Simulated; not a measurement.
Results of a calculation; reference values are marked as such.
The gallium ion Ga4+, configuration [Ar] 3d8.75 4f0.25 (fractional occupations, a model configuration). Code: a radial shooting solver on a logarithmic mesh with Libxc functionals. Model: Dirac Kohn-Sham, exchange-only B88, spin-unpolarised, spherical densities, finite nucleus; open shells are shared between the two j in proportion to 2j + 1; Fermi nuclear charge, rms radius 3.9973 fm.

Normalised radial functions P(r) = r R(r) (large component), r in bohr:

| r | 3p1/2 |
|---|---|
| 0.002865 | 0.0042 |
| 0.003791 | 0.0066 |
| 0.005056 | 0.0108 |
| 0.00669 | 0.0173 |
| 0.008923 | 0.0284 |
| 0.01181 | 0.0458 |
| 0.01575 | 0.0742 |
| 0.02083 | 0.1170 |
| 0.02779 | 0.1828 |
| 0.03677 | 0.2733 |
| 0.04904 | 0.3949 |
| 0.06489 | 0.5309 |
| 0.08654 | 0.6573 |
| 0.1145 | 0.7082 |
| 0.1527 | 0.6029 |
| 0.2021 | 0.2806 |
| 0.2695 | -0.2628 |
| 0.3566 | -0.8503 |
| 0.4756 | -1.2631 |
| 0.6293 | -1.2939 |
| 0.8394 | -0.9810 |
| 1.111 | -0.5588 |
| 1.481 | -0.2215 |
| 1.96 | -0.0592 |
| 2.614 | -0.0087 |
| 3.459 | -0.0007 |
| 4.613 | 0.0000 |
| 6.104 | 0.0000 |
| 8.141 | 0.0000 |
| 10.77 | 0.0000 |

3p1/2: eigenvalue -161.95 eV, 1 radial node at r = 0.237 bohr, <r> = 0.661 bohr, 90 % of the charge inside 1.02 bohr.

The run behind this took 0.14 s of wall time on one thread (processor not recorded).
